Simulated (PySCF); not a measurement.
Work out the structure from these simulated measurements.

Formula: C3H7FSi.

| Item | Value |
| --- | --- |
| UV, strongest line | among the 8 lowest singlet transitions: S3 at 7.46 eV (166 nm, f = 0.214) [TDDFT CAM-B3LYP/def2-SVPD] |
| Polarisability | 62.4 au [CAM-B3LYP/def2-SVPD] |
| Dipole | 1.65 D [CAM-B3LYP/def2-SVPD] |
| XPS | Si2p3/2 107.8, C1s 290.1, C1s 290.6, C1s 290.8, F1s 692.1, Si1s 1847.6 eV [ΔSCF SCAN, pcX-2 on the ionised atom, pcseg-1 elsewhere, spin-free X2C, 2p3/2 from a spin–orbit splitting computed afterwards within the 2p shell] |
| 1H NMR | chemical shifts (computed TMS as zero) by class: 5.88 (1 H), 5.47 (1 H), 5.30 (1 H), 5.05 (2 H), 2.25 (2 H) ppm [GIAO PBE0/pcSseg-1] |
| 13C NMR | chemical shifts (computed TMS as zero) by class: 136.5 (1 C), 123.6 (1 C), 28.1 (1 C) ppm [GIAO PBE0/pcSseg-1] |
| Rotational structure | rotational constants A, B, C: 13.097, 1.690, 1.638 GHz [GFN2-xTB] |
| UV, first state | lowest singlet excitation: 6.58 eV (188 nm, f = 0.123) [TDDFT CAM-B3LYP/def2-SVPD] |
| Triplet | lowest triplet excitation (Tamm–Dancoff): 4.34 eV [TDA CAM-B3LYP/def2-SVPD] |
| NMR, other nuclei | isotropic shieldings of nuclei other than C and H, by class: 391 (1 F), 345 (1 Si) ppm [GIAO PBE0/pcSseg-1] |

Electronic properties: PySCF, gas phase, density fitting. Levels stand in brackets. Isolated species at its GFN2-xTB geometry (one conformer only). NMR values are class means; diastereotopic atoms form classes of their own.

Problem. What is the compound? Reason from the data.

Solution. Numbering: `[CH2:1]=[CH:2][CH2:3][SiH2:4][F:5]`. Its formula, C3H7FSi, gives 1 degree of unsaturation: 0 rings and 1 π bond in the structure found. 3 carbons fall into 3 classes; from least to most shielded: alkene CH carbon [C2] (136.5 ppm), terminal =CH2 carbon [C1] (123.6 ppm), sp3 carbon bound to silicon [C3] (28.1 ppm). Hydrogen classes from least to most shielded: 1 H on an alkene CH carbon, C2 (5.88 ppm), 1 H on a terminal =CH2 carbon, C1 (5.47 ppm), 1 H on a terminal =CH2 carbon, C1 (5.30 ppm), 2 H on a fluorine-bound silicon, Si4 (5.05 ppm), 2 H on an sp3 carbon bound to silicon, C3 (2.25 ppm). The other shieldings belong to: 391 ppm, silicon-bound fluorine [F5]; 345 ppm, fluorine-bound silicon [Si4]. The core levels belong to: Si2p3/2 107.8 eV, fluorine-bound silicon [Si4]; C1s 290.1 eV, terminal =CH2 carbon [C1]; C1s 290.6 eV, sp3 carbon bound to silicon [C3]; C1s 290.8 eV, alkene CH carbon [C2]; F1s 692.1 eV, silicon-bound fluorine [F5]; Si1s 1847.6 eV, fluorine-bound silicon [Si4]. The hole state at 290.8 eV has ⟨S²⟩ = 0.83 against 0.75, so that value is less sure. The optimised geometry has point group C1 and is an asymmetric top. Structure: `[SiH2](F)CC=C`. Computed isomers that give other values at the same levels: `F[SiH]1CCC1` (core binding energies: Si2p3/2 107.5, C1s 290.0 (×2), C1s 290.7, F1s 692.0, Si1s 1847.4 eV); `F[C@H]1CC[SiH2]1` (13C chemical shifts (computed TMS as zero) by class: 91.6 (1 C), 35.0 (1 C), 1.6 (1 C) ppm); `C[Si@@H]1C[C@@H]1F` (core binding energies: Si2p3/2 106.6, C1s 290.0, C1s 290.5, C1s 291.9, F1s 691.9, Si1s 1846.3 eV). The assignments are read from this structure; whether some other isomer fits the data as well wasn't checked.

Shape of the structure used: `[CH2:1]=[CH:2][CH2:3][SiH2:4][F:5]`: C1–C2–C3–Si4 -108°, C2–C3–Si4–F5 -179°.

Run times: 6 timed runs behind this (inputs of 12 atoms) needed 19 to 82 s of wall time each (median 37 s), on one thread of Arm Neoverse N1 (where recorded). Of these: PBE0/pcSseg-1 NMR shielding (2 runs), 19 to 20 s each; TDDFT CAM-B3LYP/def2-SVPD, 36 s. This isn't a like-for-like benchmark. Some hosts were shared with other jobs, which can slow a run.
